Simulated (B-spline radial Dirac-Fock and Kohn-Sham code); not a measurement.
These are calculated numbers from a B-spline atomic structure program; the model is Dirac-Fock ΔSCF + Breit + QED. No correlation.

Q: Identify the element and charge state from the binding energies below (tabulated ground configuration; the least bound level is included).

```
level  binding energy (eV)
   1s             104999.2
   2s              20314.8
3d5/2               4162.6
   4s               2201.2
4p1/2               2050.0
4p3/2               1858.1
   4f               1264.2
```

A: Ra³²⁺: Z = 88 with 56 electrons, [Kr] 4d10 4f10. The hydrogen-like estimate √(E/Ry) = 87.8 for the K level lies 0.2 below Z (screening lowers it, relativity raises it); the outermost level, at 1264.2 eV, fixes the charge.

Q: An atom or ion in its tabulated ground configuration has these computed binding energies (the last is its least bound level). Which is it?

```
level  binding energy (eV)
   L1              22267.0
   L2              21469.5
   M3               5302.0
   M4               4738.3
   M5               4569.8
   N5               1752.7
 N6,7               1415.4
```

A: Pa³⁴⁺: Z = 91 with 57 electrons, [Kr] 4d10 4f11.

Q: Identify the element and charge state from the binding energies below (tabulated ground configuration; the least bound level is included).

| level | binding energy (eV) |
| --- | --- |
| K | 60919.5 |
| L1 | 13082.6 |
| L2 | 12619.9 |
| L3 | 11696.0 |
| M1 | 5060.9 |
| M2 | 4871.9 |
| M3 | 4638.9 |

A: Er⁵⁰⁺: Z = 68 with 18 electrons, [Ne] 3s2 3p6. The hydrogen-like estimate √(E/Ry) = 66.9 for the K level lies 1.1 below Z (screening lowers it, relativity raises it); the outermost level, at 4638.9 eV, fixes the charge.

Q: Identify the element and charge state from the binding energies below (tabulated ground configuration; the least bound level is included).

| level | binding energy (eV) |
| --- | --- |
| L2 | 16467.0 |
| M1 | 5115.9 |
| M3 | 4325.7 |
| M4 | 3845.5 |
| N1 | 2042.5 |
| N4 | 1555.9 |
| N6,7 | 1275.5 |

A: Pb³³⁺: Z = 82 with 49 electrons, [Kr] 4d10 4f3.
